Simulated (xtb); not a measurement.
C₃H₉SeSi, charge -1, singlet, from a rough starting geometry (a state made from the parent by changing its charge); GFN2-xTB run with xtb.

xtb was given this input:
```
$ xtb mol.xyz --gfn 2 --chrg -1 --opt vtight --json

# file mol.xyz
14

C     -0.47688693     1.63503854    -0.51264588
Si     0.09095654     0.12773601     0.57063853
C      1.59036049    -0.69195179    -0.44843104
C     -1.24131466    -1.13479628     0.37941654
Se     0.68620613     0.72761057     2.61267295
H     -0.60495412     1.36661267    -1.53695726
H     -1.44452007     2.06286425    -0.09580376
H      0.25315122     2.46060410    -0.37879903
H      2.05663489    -1.41134438     0.19310848
H      1.31074954    -1.06862114    -1.39586092
H      2.32448100     0.12349326    -0.62884672
H     -1.63963604    -1.28871710    -0.59416689
H     -2.08114736    -0.83230532     1.07035570
H     -0.91922382    -2.14763560     0.78218213
```

Question: What does xtb print? Leave out banner, timings and long lists.

Answer: 
```
   ID    Z sym.   atoms
    1    6 C      1, 3, 4
    2   14 Si     2
    3   34 Se     5
    4    1 H      6-14

           -------------------------------------------------
          |                Calculation Setup                |
           -------------------------------------------------

           -------------------------------------------------
          |                 G F N 2 - x T B                 |
           -------------------------------------------------

          ...................................................
          :                      SETUP                      :
          :.................................................:
          :  # basis functions                  41          :
          :  # atomic orbitals                  39          :
          :  # shells                           21          :
          :  # electrons                        32          :
          :  max. iterations                   250          :
          :  Hamiltonian                  GFN2-xTB          :
          :  restarted?                      false          :
          :  GBSA solvation                  false          :
          :  PC potential                    false          :
          :  electronic temp.          300.0000000     K    :
          :  accuracy                    1.0000000          :
          :  -> integral cutoff          0.2500000E+02      :
          :  -> integral neglect         0.1000000E-07      :
          :  -> SCF convergence          0.1000000E-05 Eh   :
          :  -> wf. convergence          0.1000000E-03 e    :
          :  Broyden damping             0.4000000          :
          :  net charge                         -1          :
          :  unpaired electrons                  0          :
          ...................................................

 iter      E             dE          RMSdq      gap      omega  full diag
   1    -16.1771217 -0.161771E+02  0.538E+00    5.59       0.0  T
   2    -16.3243660 -0.147244E+00  0.436E+00    4.99       1.0  T
   3    -16.3592595 -0.348934E-01  0.289E+00    5.40       1.0  T
   4    -16.3288004  0.304590E-01  0.273E+00    4.99       1.0  T
   5    -16.3604854 -0.316849E-01  0.123E+00    5.32       1.0  T
   6    -16.3614756 -0.990238E-03  0.275E-01    5.46       1.0  T
   7    -16.3617570 -0.281419E-03  0.830E-02    5.44       1.0  T
   8    -16.3617586 -0.156240E-05  0.497E-02    5.43       1.0  T
   9    -16.3617643 -0.571594E-05  0.150E-02    5.43       1.8  T
  10    -16.3617644 -0.101430E-06  0.525E-03    5.43       5.1  T
  11    -16.3617644 -0.123367E-07  0.268E-03    5.43      10.0  T
  12    -16.3617644 -0.115308E-07  0.120E-03    5.43      22.3  T
  13    -16.3617644 -0.576545E-09  0.526E-04    5.43      50.8  T
  14    -16.3617644 -0.127852E-09  0.195E-04    5.43     136.9  T

   *** convergence criteria satisfied after 14 iterations ***

         :::::::::::::::::::::::::::::::::::::::::::::::::::::
         ::                     SUMMARY                     ::
         :::::::::::::::::::::::::::::::::::::::::::::::::::::
         :: total energy             -16.173103315982 Eh    ::
         :: gradient norm              0.110572886832 Eh/a0 ::
         :: HOMO-LUMO gap              5.429035697645 eV    ::
         ::.................................................::
         :: SCC energy               -16.361726401015 Eh    ::
         :: -> isotropic ES            0.118108491999 Eh    ::
         :: -> anisotropic ES          0.013121220676 Eh    ::
         :: -> anisotropic XC          0.004775694603 Eh    ::
         :: -> dispersion             -0.010484255454 Eh    ::
         :: repulsion energy           0.188623085033 Eh    ::
         :: add. restraining           0.000000000000 Eh    ::
         :: total charge              -1.000000000000 e     ::
         :::::::::::::::::::::::::::::::::::::::::::::::::::::

      -----------------------------------------------------------
     |                   =====================                   |
     |                        A N C O P T                        |
     |                   =====================                   |
     |               Approximate Normal Coordinate               |
     |                Rational Function Optimizer                |
      -----------------------------------------------------------
      -----------------------------------------------------------
     |                   =====================                   |
     |                        A N C O P T                        |
     |                   =====================                   |
     |               Approximate Normal Coordinate               |
     |                Rational Function Optimizer                |
      -----------------------------------------------------------

          ...................................................
          :                      SETUP                      :
          :.................................................:
          :   optimization level         verytight          :
          :   max. optcycles                   280          :
          :   ANC micro-cycles                  20          :
          :   degrees of freedom                36          :
          :.................................................:
          :   RF solver                   davidson          :
          :   write xtbopt.log                true          :
          :   linear?                        false          :
          :   energy convergence         0.1000000E-06 Eh   :
          :   grad. convergence          0.2000000E-03 Eh/α :
          :   maxmium RF displ.          1.0000000          :
          :   Hlow (freq-cutoff)         0.1000000E-01      :
          :   Hmax (freq-cutoff)         5.0000000          :
          :   S6 in model hess.         20.0000000          :
          ...................................................

[...]
 * total energy  :   -16.1851328 Eh     change       -0.1431397E-04 Eh
 * total energy  :   -16.1851502 Eh     change       -0.1748402E-04 Eh
 * total energy  :   -16.1851660 Eh     change       -0.1572550E-04 Eh
 * total energy  :   -16.1851761 Eh     change       -0.1016164E-04 Eh
 * total energy  :   -16.1851824 Eh     change       -0.6279363E-05 Eh
 * total energy  :   -16.1851834 Eh     change       -0.1017109E-05 Eh
 * total energy  :   -16.1851865 Eh     change       -0.3110924E-05 Eh
 * total energy  :   -16.1851876 Eh     change       -0.1027586E-05 Eh
 * total energy  :   -16.1851880 Eh     change       -0.4395080E-06 Eh
 * total energy  :   -16.1851882 Eh     change       -0.1630189E-06 Eh
 * total energy  :   -16.1851883 Eh     change       -0.1007154E-06 Eh
 * total energy  :   -16.1851883 Eh     change       -0.3122268E-07 Eh
   *** GEOMETRY OPTIMIZATION CONVERGED AFTER 20 ITERATIONS ***
         :: total energy             -16.185188291970 Eh    ::
[...]
         :: repulsion energy           0.199266400508 Eh    ::
         :: add. restraining           0.000000000000 Eh    ::
         :: total charge              -1.000000000000 e     ::
         :::::::::::::::::::::::::::::::::::::::::::::::::::::

           -------------------------------------------------
          |                Property Printout                |
           -------------------------------------------------

    * Orbital Energies and Occupations

         #    Occupation            Energy/Eh            Energy/eV
      -------------------------------------------------------------
         1        2.0000           -0.5817342             -15.8298
       ...           ...                  ...                  ...
         4        2.0000           -0.4388478             -11.9417
         5        2.0000           -0.4003586             -10.8943
         6        2.0000           -0.3414586              -9.2916
         7        2.0000           -0.3360664              -9.1448
         8        2.0000           -0.3360378              -9.1441
         9        2.0000           -0.3322230              -9.0402
        10        2.0000           -0.3321843              -9.0392
        11        2.0000           -0.3266583              -8.8888
        12        2.0000           -0.2571702              -6.9980
        13        2.0000           -0.2571685              -6.9979
        14        2.0000           -0.2408249              -6.5532
        15        2.0000           -0.1987080              -5.4071
        16        2.0000           -0.1987066              -5.4071 (HOMO)
        17                          0.0086765               0.2361 (LUMO)
        18                          0.0192058               0.5226
        19                          0.0192283               0.5232
        20                          0.1051302               2.8607
        21                          0.1479604               4.0262
        22                          0.1480488               4.0286
        23                          0.2074157               5.6441
        24                          0.2074721               5.6456
        25                          0.2839711               7.7272
        26                          0.2840189               7.7285
        27                          0.2959945               8.0544
       ...                                ...                  ...
        39                          1.2943802              35.2219
      -------------------------------------------------------------
                  HL-Gap            0.2073831 Eh            5.6432 eV
             Fermi-level           -0.0950151 Eh           -2.5855 eV

     #   Z          covCN         q      C6AA      α(0)
     1   6 C        3.648    -0.174    24.275     7.079
     2  14 Si       3.500     0.539    99.600    19.312
     3   6 C        3.648    -0.174    24.275     7.079
     4   6 C        3.648    -0.174    24.275     7.079
     5  34 Se       0.882    -0.950   259.950    28.256
     6   1 H        0.925    -0.018     3.397     2.882
     7   1 H        0.925    -0.002     3.092     2.750
     8   1 H        0.925    -0.002     3.089     2.748
     9   1 H        0.925    -0.002     3.092     2.750
    10   1 H        0.925    -0.018     3.397     2.882
    11   1 H        0.925    -0.002     3.089     2.748
    12   1 H        0.925    -0.018     3.397     2.882
    13   1 H        0.925    -0.002     3.090     2.749
    14   1 H        0.925    -0.002     3.091     2.749

 Mol. C6AA /au·bohr⁶  :       3208.250512
 Mol. C8AA /au·bohr⁸  :     125104.603748
 Mol. α(0) /au        :         93.946973

Wiberg/Mayer (AO) data.
largest (>0.10) Wiberg bond orders for each atom

 ---------------------------------------------------------------------------
     #   Z sym  total        # sym  WBO       # sym  WBO       # sym  WBO
 ---------------------------------------------------------------------------
     1   6 C    3.966 --     7 H    1.002     8 H    1.002     6 H    0.999
                             2 Si   0.840
     2  14 Si   3.753 --     5 Se   1.271     4 C    0.840     1 C    0.840
                             3 C    0.840
     3   6 C    3.966 --     9 H    1.002    11 H    1.002    10 H    0.999
                             2 Si   0.840
     4   6 C    3.966 --    14 H    1.002    13 H    1.002    12 H    0.999
                             2 Si   0.840
     5  34 Se   1.415 --     2 Si   1.271
     6   1 H    1.000 --     1 C    0.999
     7   1 H    1.000 --     1 C    1.002
     8   1 H    1.000 --     1 C    1.002
     9   1 H    1.000 --     3 C    1.002
    10   1 H    1.000 --     3 C    0.999
    11   1 H    1.000 --     3 C    1.002
    12   1 H    1.000 --     4 C    0.999
    13   1 H    1.000 --     4 C    1.002
    14   1 H    1.000 --     4 C    1.002
 ---------------------------------------------------------------------------

Topologies differ in total number of bonds
Writing topology from bond orders to xtbtopo.mol

molecular dipole:
                 x           y           z       tot (Debye)
 q only:       -0.972      -0.996      -3.850
   full:       -1.290      -1.321      -5.093      13.771
molecular quadrupole (traceless):
                xx          xy          yy          xz          yz          zz
 q only:        9.313      -1.953       9.221      -7.540      -7.715     -18.534
  q+dip:       13.357      -2.807      13.226     -10.824     -11.074     -26.583
   full:       13.522      -2.843      13.392     -10.961     -11.213     -26.914

optimized geometry written to: xtbopt.xyz

           -------------------------------------------------
          | TOTAL ENERGY              -16.185188291970 Eh   |
          | GRADIENT NORM               0.000083200863 Eh/α |
          | HOMO-LUMO GAP               5.643180936499 eV   |
           -------------------------------------------------

normal termination of xtb
```
